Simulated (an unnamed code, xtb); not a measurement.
## C3H10O2Si2: which of two isomers lies lower

We compare I, `CO[C@H]1C[SiH2]O[SiH2]1`, a singlet, with II, `C[Si@@H]1CCO[SiH2]O1`, a singlet. Both are isolated molecules in the gas phase, relaxed with B3LYP-D3(BJ)/def2-SVP; each stands in its lowest conformer found.

I (Å):

```xyz
17

C     2.4705    0.4000    0.7364
C     0.0846    0.5089    0.5819
C    -0.1151    0.0175   -0.8761
O     1.2300   -0.0827    1.1869
O    -1.5969   -1.6618    0.7044
Si   -0.7391   -1.7766   -0.7423
Si   -1.3921   -0.2302    1.5632
H     2.6634    0.1632   -0.3272
H     2.5478    1.4984    0.8632
H     3.2517   -0.0810    1.3427
H     0.1596    1.6148    0.6192
H     0.7932    0.1497   -1.4858
H    -0.9054    0.6197   -1.3590
H     0.3452   -2.7912   -0.6415
H    -1.6543   -2.1573   -1.8538
H    -1.0751   -0.4897    2.9897
H    -2.6163    0.6173    1.4570
```

II (Å):

```xyz
17

C    -1.8396    1.2193   -0.0502
C     1.2931    1.1236   -0.1693
C     2.4965    0.3656    0.4145
O     2.2326   -1.0254    0.5416
O    -0.2133   -0.5783    1.5578
Si   -0.2573    0.9752    0.9135
Si    1.0786   -1.6273    1.5826
H    -1.9026    0.5022   -0.8843
H    -2.7189    1.0711    0.5967
H    -1.8906    2.2391   -0.4664
H    -0.1818    1.9503    2.0429
H     1.0705    0.7120   -1.1696
H     1.5551    2.1866   -0.3130
H     3.3753    0.4675   -0.2425
H     2.7818    0.7981    1.3953
H     1.6005   -1.7063    2.9758
H     0.6904   -2.9663    1.0809
```

Task: Which of the two would you expect CCSD(T)/def2-SVP + ΔMP2/def2-TZVPP electronic energies to favour?

Result: Structure II; the calculation gives E(II) − E(I) = −2.387 eV.

Level by level:

```json
{"level": "GFN2-xTB", "geometry": "GFN2-xTB", "E(II) − E(I) (eV)": "−1.875", "departure from the last row (eV)": "+0.512", "job, with rough time for the two": "optimisation"}
{"level": "HF/STO-3G", "geometry": "GFN2-xTB", "E(II) − E(I) (eV)": "−1.342", "departure from the last row (eV)": "+1.045", "job, with rough time for the two": "single point, 0.48 s"}
{"level": "r2SCAN-D4/def2-SVP", "geometry": "GFN2-xTB", "E(II) − E(I) (eV)": "−2.211", "departure from the last row (eV)": "+0.176", "job, with rough time for the two": "single point, 4.6 s"}
{"level": "B3LYP-D3(BJ)/def2-SVP", "geometry": "B3LYP-D3(BJ)/def2-SVP", "E(II) − E(I) (eV)": "−2.184", "departure from the last row (eV)": "+0.203", "job, with rough time for the two": "optimisation, 56 s"}
{"level": "HF/def2-SVP", "geometry": "B3LYP-D3(BJ)/def2-SVP", "E(II) − E(I) (eV)": "−2.356", "departure from the last row (eV)": "+0.031", "job, with rough time for the two": "part of the CCSD(T) run"}
{"level": "MP2/def2-SVP", "geometry": "B3LYP-D3(BJ)/def2-SVP", "E(II) − E(I) (eV)": "−2.263", "departure from the last row (eV)": "+0.124", "job, with rough time for the two": "part of the CCSD(T) run"}
{"level": "CCSD(T)/def2-SVP", "geometry": "B3LYP-D3(BJ)/def2-SVP", "E(II) − E(I) (eV)": "−2.167", "departure from the last row (eV)": "+0.220", "job, with rough time for the two": "single point"}
{"level": "CCSD(T)/def2-SVP + ΔMP2/def2-TZVPP", "geometry": "B3LYP-D3(BJ)/def2-SVP", "E(II) − E(I) (eV)": "−2.387", "departure from the last row (eV)": "", "job, with rough time for the two": "single point, 1.7 min"}
```

As drawn, II has 1 O–Si, 1 C–H in place of 1 C–O, 1 Si–H. Structure I has a 5-membered ring, II a 6-membered ring.

None of the levels shown reverses the order. The largest departure from CCSD(T)/def2-SVP + ΔMP2/def2-TZVPP is that of HF/STO-3G, 1.045 eV. The last row adds to CCSD(T) the change of the MP2 difference between the two basis sets, here −0.220 eV, a large step that makes the value less sure.

With thermal terms from frequencies at re-optimised GFN2-xTB minima (ideal gas, soft modes damped towards free rotors, one conformer each, 298.15 K, 1 atm): on the last row, ΔE + ΔZPE = −2.301, ΔH = −2.298, ΔG = −2.311 eV.

The correlated steps freeze 15 core orbitals. Run with the unnamed code, xtb 6.7.1; the last row on 4 threads of Arm Neoverse V1 on a shared host.
